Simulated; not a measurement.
Consider the formal exchange of groups at a B–Al bond: `C[B]([GeH3])[AlH][F]` + `CC(=N)N` → `C[B](C)[GeH3]` + `N=[C](N)[AlH][F]`.

Gas-phase electronic energies from the program, PBE0-D4/def2-TZVP geometries. CCSD(T)/CBS is the MP2 limit (def2-TZVPP, def2-QZVPP) plus CCSD(T) − MP2 in def2-TZVPP, frozen cores. DFT in def2-TZVPP. B3LYP here is the variant with VWN-RPA as its local correlation; programs differ in this. HSE06 is defined as in plane-wave codes. For Ge outer-core shells are correlated without core-valence functions, which leaves a few kJ/mol of doubt a bond. Scalar relativity is left out up to krypton. One conformer a species, not always the lowest.

| level | ΔE (kJ/mol) | difference from CCSD(T)/CBS |
| --- | --- | --- |
| LDA (SPW92) | -55.5 | -1.4 |
| PBE-D4 | -53.8 | 0.3 |
| BLYP-D4 | -60.9 | -6.8 |
| r2SCAN-D4 | -57.8 | -3.7 |
| B97M-V | -56.1 | -2.0 |
| PBE0-D4 | -50.0 | 4.1 |
| B3LYP-D4 | -57.4 | -3.3 |
| r2SCANh-D4 | -56.4 | -2.3 |
| r2SCAN0-D4 | -54.3 | -0.2 |
| HSE06-D4 | -50.0 | 4.1 |
| BHLYP-D4 | -52.8 | 1.3 |
| ωB97X-V | -51.8 | 2.3 |
| ωB97M-V | -59.2 | -5.1 |
| PBE-QIDH | -51.3 | 2.8 |
| PBE | -53.1 | 1.0 |
| revPBE | -51.7 | 2.4 |
| BLYP | -59.4 | -5.3 |
| r2SCAN | -57.7 | -3.6 |
| PBE0 | -49.4 | 4.7 |
| B3LYP | -56.3 | -2.2 |
| r2SCANh | -56.3 | -2.2 |
| r2SCAN0 | -54.2 | -0.1 |
| HSE06 | -49.6 | 4.5 |
| BHLYP | -52.6 | 1.5 |
| CAM-B3LYP | -56.6 | -2.5 |
| LC-ωPBE | -50.5 | 3.6 |
| HF/def2-SVP | -37.1 | 17.0 |
| MP2/def2-SVP | -48.9 | 5.2 |
| CCSD/def2-SVP | -39.8 | 14.3 |
| CCSD(T)/def2-SVP | -41.3 | 12.8 |
| HF/def2-TZVPP | -43.5 | 10.6 |
| MP2/def2-TZVPP | -59.5 | -5.4 |
| SCS-MP2/def2-TZVPP | -55.7 | -1.6 |
| CCSD(T)/def2-TZVPP | -52.3 | 1.8 |
| HF/def2-QZVPP | -44.0 | 10.1 |
| MP2/def2-QZVPP | -60.7 | -6.6 |
| SCS-MP2/def2-QZVPP | -56.8 | -2.7 |
| HF/CBS(def2) | -44.0 | 10.1 |
| MP2/CBS(def2) | -61.3 | -7.2 |
| CCSD/CBS(def2) | -52.0 | 2.1 |
| CCSD(T)/CBS | -54.1 | 0 |

Largest T1 diagnostic among the species: 0.014.

From BLYP to BHLYP (50 % exact exchange), in def2-TZVPP and without D4, ΔE moves by +6.7 kJ/mol. Leaving LDA and LC-ωPBE aside and taking each functional with its dispersion term where it has one, the values spread over 11.0 kJ/mol, from BLYP-D4 to PBE0-D4. At CCSD(T), def2-SVP lies +12.8 kJ/mol from the extrapolated value and def2-TZVPP +1.8 kJ/mol.

CCSD(T)/CBS has its own doubt, a few kJ/mol and more with outer-core shells, so smaller differences from it don't rank the levels.

Wall times of runs on species here (9 to 13 atoms): BLYP-D4/def2-TZVPP single point (4 runs), 1.6 to 3.3 s each; BHLYP-D4/def2-TZVPP single point (4 runs), 2.7 to 6 s each; r2SCANh-D4/def2-TZVPP single point (4 runs), 3.6 to 8.5 s each; CCSD(T)/def2-SVP single point (4 runs), 3.8 to 15 s each; MP2/def2-QZVPP single point (4 runs), 24 to 63 s each; PBE0-D4/def2-TZVP vibrational analysis (4 runs), 2.1 to 4.2 min each. They ran on 2 to 4 threads of Arm Neoverse V1 or Arm Neoverse V2 (where recorded). Some hosts were shared with other jobs. The program was a development build.
